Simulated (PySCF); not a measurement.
# Fm (fermium, neutral) across methods

[Rn] 5f12 7s1 7p1, one real determinant (an excited configuration). All numbers are calculated (PySCF 2.14, scalar relativity by spin-free X2C-1e, in cc-pVDZ-X2C).

```tsv
method	E (hartree)	mean ε 5f β (eV)	mean ε 7s α (eV)	mean ε 7p α (eV)	Σ⟨r²⟩ (bohr²)	⟨S²⟩
UHF	-34718.09173	-13.144	-7.474	-3.747	105.0	6.002
LDA	-34709.34	-5.978	-5.583	-1.966	101.8	6.000
r2SCAN	-34727.92	-5.913	-5.408	-2.048	102.1	6.002
PBE	-34729.47	-5.821	-5.349	-1.969	102.4	6.000
```

Estimate the same row for PBE0.

E (hartree) = -34728.21; mean ε 5f β (eV) = -7.880; mean ε 7s α (eV) = -5.994; mean ε 7p α (eV) = -2.471; Σ⟨r²⟩ (bohr²) = 102.6; ⟨S²⟩ = 6.001.

⟨L²⟩ = 26.04 against 42 for a pure I term, so this real determinant mixes terms. Spin-orbit coupling, absent here, splits the open shell strongly.
